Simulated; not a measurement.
The numbers below are computed, except where a source is named.
Valence configurations of neutral flerovium (all share [Rn]). Level of theory: Dirac Kohn-Sham, PBEsol, spin-unpolarised, spherical densities, finite nucleus; open shells fill j = l - 1/2 first; Fermi nuclear charge, rms radius 6.1 fm (estimated from 0.836 A^(1/3) + 0.57 fm) (a radial shooting solver on a logarithmic mesh with Libxc functionals). Energies are relative to 5f14 6d10 7s2 7p2; eigenvalues in eV.

valence                E (eV)  e(5f5/2)  e(5f7/2)  e(6d3/2)  e(6d5/2)  e(7p1/2)
5f14 6d10 7s2 7p2       0.000   -98.330   -90.955   -17.072   -12.799    -4.945
5f14 6d10 7s1.5 7p2.5   6.075   -99.899   -92.523   -18.537   -14.222    -5.908
5f14 6d10 7s1 7p3      12.411   -101.34   -93.966   -19.867   -15.510    -6.757
5f14 6d9.5 7s1.5 7p3   12.516   -102.32   -94.938   -20.485   -16.069    -6.933
5f14 6d9 7s2 7p3       12.756   -103.31   -95.928   -21.113   -16.637    -7.112
5f13.5 6d10 7s2 7p2.5  46.141   -104.44   -96.978   -19.855   -15.338    -6.129
5f13.5 6d8 7s2 7p4.5   77.923   -114.08   -106.61   -27.437   -22.516    -9.967
5f13 6d10 7s2 7p3      94.977   -110.52   -102.97   -22.577   -17.817    -7.232
5f13 6d10 7s1 7p4      109.19   -113.24   -105.70   -25.057   -20.219    -8.770
5f13 6d9 7s2 7p4       111.49   -115.37   -107.82   -26.401   -21.440    -9.157

A standard periodic table (an extrapolation for this element) lists [Rn] 5f14 6d10 7s2 7p2 as the ground configuration; this level of theory agrees among the configurations tried. The energies are those of spherical spin-averaged densities, not of single terms.

Timing: 10 timed runs behind this took 0.19 to 0.2 s of wall time each (median 0.2 s), on one thread (processor not recorded).
